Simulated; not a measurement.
Nb3+, 38 electrons, occupied as [Ar] 3d10 4s2 4p4 4d2 5s2 (not the ground configuration). All-electron calculation, scalar-relativistic Kohn-Sham, PW91, spin-polarised, spherical densities, finite nucleus; open shells are filled with parallel spins first (spin-orbit coupling, left out, can overturn this in heavy ions); Fermi nuclear charge, rms radius 4.324 fm. Program: a radial shooting solver on a logarithmic mesh with Libxc functionals.

Unscreened Slater integrals over Kohn-Sham orbitals (eV). They are taken over the spin-up orbitals. Empty in this configuration: 5p.

integral,value
"F0(5s,5s)",9.4559
"F0(5s,4d)",11.160
"G2(5s,4d)",2.0594
"F0(5s,4p)",11.613
"G1(5s,4p)",1.0152
"F0(5s,4s)",11.762
"G0(5s,4s)",0.68020
"F0(5s,5p)",8.7913
"G1(5s,5p)",5.8178
"F0(4d,4d)",15.968
"F2(4d,4d)",8.2003
"F4(4d,4d)",5.4387
"F0(4d,4p)",17.618
"F2(4d,4p)",8.8643
"G1(4d,4p)",11.093
"G3(4d,4p)",6.8447
"F0(4d,4s)",18.174
"G2(4d,4s)",8.1131
"F0(4d,5p)",10.030
"F2(4d,5p)",3.4716
"G1(4d,5p)",1.3601
"G3(4d,5p)",1.2302
"F0(4p,4p)",19.976
"F2(4p,4p)",10.592
"F0(4p,4s)",20.831
"G1(4p,4s)",14.203
"F0(4p,5p)",10.377
"F2(4p,5p)",2.8772
"G0(4p,5p)",0.61702
"G2(4p,5p)",0.81813
"F0(4s,4s)",21.828
"F0(4s,5p)",10.497
"G1(4s,5p)",0.88941
"F0(5p,5p)",8.2811
"F2(5p,5p)",4.4914

Derived for the open shells (J is the average intra-shell exchange parameter used in DFT+U). 4p: J = F2/5 = 2.118 eV. 4d: Racah B = F2/49 - 5 F4/441 = 0.1057 eV, C = 35 F4/441 = 0.4316 eV, C/B = 4.08, F4/F2 = 0.663, J = (F2 + F4)/14 = 0.9742 eV.

The run behind this needed 0.34 s (wall time) on one thread (processor not recorded).
